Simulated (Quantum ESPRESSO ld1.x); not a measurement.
Species: Md III. Configuration: [Rn] 5f(5/2: 6, 7/2: 6) 7s1 (not the ground configuration). All-electron calculation, Dirac Kohn-Sham, PW91, spin-unpolarised, spherical densities, point nucleus. Program: ld1.x of Quantum ESPRESSO 7.5.

Spin-orbit splittings of the eigenvalues, e(l+1/2) - e(l-1/2), with zeta = 2 splitting/(2l+1) and mean radii in bohr:

\begin{tabular}{lrrrrr}
shell & occ. & splitting (eV) & zeta (eV) & <r> j=l-1/2 & <r> j=l+1/2 \\ \hline
2p & 6 & 6171 & 4114 & 0.03875 & 0.05031 \\
3p & 6 & 1457 & 971.2 & 0.1188 & 0.1394 \\
3d & 10 & 277.0 & 110.8 & 0.1196 & 0.1255 \\
4p & 6 & 397.3 & 264.9 & 0.2711 & 0.3103 \\
4d & 10 & 69.93 & 27.97 & 0.3037 & 0.3148 \\
4f & 14 & 19.54 & 5.584 & 0.2971 & 0.3024 \\
5p & 6 & 103.9 & 69.25 & 0.5722 & 0.6542 \\
5d & 10 & 15.30 & 6.118 & 0.7131 & 0.7408 \\
5f & 12 & 2.258 & 0.6450 & 1.025 & 1.059 \\
6p & 6 & 16.53 & 11.02 & 1.350 & 1.613 \\
\end{tabular}

The calculation behind this needed 2.4 s of wall time on one thread (processor not recorded).
